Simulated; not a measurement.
H8N3Si3, charge -1, singlet, geometry from GFN2-xTB (a state made from the parent by changing its charge) (a gas-phase anion, which may not be bound at this level); HF/pcseg-1.

Input for the program:
Input:
```yaml
crystal:
  periodic: [false, false, false]
  atoms:
    - {symbol: N, position_ang: [0.97128942, 1.38993730, -0.17320413]}
    - {symbol: Si, position_ang: [1.75330031, -0.08677387, -0.17183149]}
    - {symbol: N, position_ang: [0.66248570, -1.48036245, -0.15613117]}
    - {symbol: Si, position_ang: [-0.99162389, -1.34963151, 0.24420475]}
    - {symbol: N, position_ang: [-1.68418900, 0.15527348, -0.17831757]}
    - {symbol: Si, position_ang: [-0.66363073, 1.57086144, 0.14513596]}
    - {symbol: H, position_ang: [2.68707511, -0.34638794, 0.97568392]}
    - {symbol: H, position_ang: [2.57572476, -0.34018384, -1.39231583]}
    - {symbol: H, position_ang: [1.10062366, -2.37593949, -0.02010163]}
    - {symbol: H, position_ang: [-1.72116822, -2.42527539, -0.48092993]}
    - {symbol: H, position_ang: [-1.25108403, -1.52069039, 1.69505650]}
    - {symbol: H, position_ang: [-2.05396142, 0.17396467, -1.11494531]}
    - {symbol: H, position_ang: [-1.28959927, 2.62358772, -0.70135263]}
    - {symbol: H, position_ang: [-1.06735281, 1.87460119, 1.54734565]}
basis:
  gaussian:
    orbitals: pcseg-1.json
    nuclear_model: gaussian
hamiltonian:
  xc: hf
total_charge: -1
```
The basis file holds pcseg-1 in the JSON format of the Basis Set Exchange.

What the program printed (banner, timings and long lists left out):

```
Functional definition: HF
1328 factors; integrals over basis functions are off by at most 1.4e-3 eV
mean field evaluation 1: about -28154.3202 eV, gradient 4.4e1 eV
mean field evaluation 2: about -28154.5464 eV, gradient 4.4e1 eV
mean field evaluation 4: about -28159.4255 eV, gradient 5.3e0 eV
mean field evaluation 8: about -28159.5234 eV, gradient 3.8e-1 eV
mean field -28159.52403584 eV, -1034.8434211062 hartree, gradient 3.6e-5 eV, S^2 0.000000; 0 other end points of the search recorded, 0 dependent functions left out
reference -28159.52403584 eV, -1034.8434211062 hartree; 36, 36 occupied and 100, 100 virtual orbitals, 1328 factors
Total energy: -28159.52403584 eV, -1034.8434211062 hartree
```
